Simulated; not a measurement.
Values are calculated unless marked as measured or tabulated.
Q: Rf X, configuration [Rn] 5f9 (the NIST ground configuration). Level of theory: non-relativistic Kohn-Sham, TPSS, spin-polarised, spherical densities, point nucleus; open shells are filled with parallel spins first (spin-orbit coupling, left out, can overturn this in heavy ions); meta-GGA in the generalised Kohn-Sham scheme; relativity is left out, which matters for an element this heavy (a radial shooting solver on a logarithmic mesh with Libxc functionals). Some entries of the table are withheld. Estimate them.

| orbital | occ. | eigenvalue (eV) | r(max) (bohr) |
|---|---|---|---|
| 1s down | 1 | -129804.2 | 0.009650 |
| 1s up | 1 | -129804.2 | 0.009650 |
| 2s up | 1 | -23206.34 | 0.05202 |
| 2s down | 1 | -23206.26 | 0.05202 |
| 2p up | 3 | -22544.49 | 0.04021 |
| 2p down | 3 | -22544.44 | 0.04021 |
| 3s up | 1 | -6205.941 | 0.1395 |
| 3s down | 1 | -6204.461 | 0.1395 |
| 3p up | 3 | -5874.255 | 0.1304 |
| 3p down | 3 | -5872.900 | 0.1304 |
| 3d up | 5 | -5256.532 | 0.1012 |
| 3d down | 5 | -5255.527 | 0.1011 |
| 4s up | 1 | -1783.601 | 0.2993 |
| 4s down | 1 | -1783.233 | 0.2993 |
| 4p up | 3 | -1623.671 | 0.2950 |
| 4p down | 3 | -1623.223 | 0.2950 |
| 4d up | 5 | -1324.562 | 0.2811 |
| 4d down | 5 | -1323.911 | 0.2812 |
| 4f up | 7 | -905.9606 | 0.2329 |
| 4f down | 7 | -904.7838 | 0.2331 |
| 5s up | 1 | -519.3404 | 0.5948 |
| 5s down | 1 | -515.1593 | 0.5940 |
| 5p up | 3 | -451.8883 | 0.6064 |
| 5p down | 3 | -447.5872 | 0.6055 |
| 5d up | 5 | -330.6573 | (1) |
| 5d down | 5 | -326.1786 | (2) |
| 5f up | 7 | -179.5303 | (3) |
| 6s up | 1 | -176.8508 | 1.188 |
| 5f down | 2 | -175.1412 | (4) |
| 6s down | 1 | -174.9185 | 1.194 |
| 6p up | 3 | -153.3037 | 1.255 |
| 6p down | 3 | -151.7112 | 1.261 |

A: 
(1) 5d up r(max) (bohr): 0.6322
(2) 5d down r(max) (bohr): 0.6309
(3) 5f up r(max) (bohr): 0.6915
(4) 5f down r(max) (bohr): 0.6906

Time and hardware: the calculation behind this needed 0.23 s of wall time on one thread (processor not recorded).
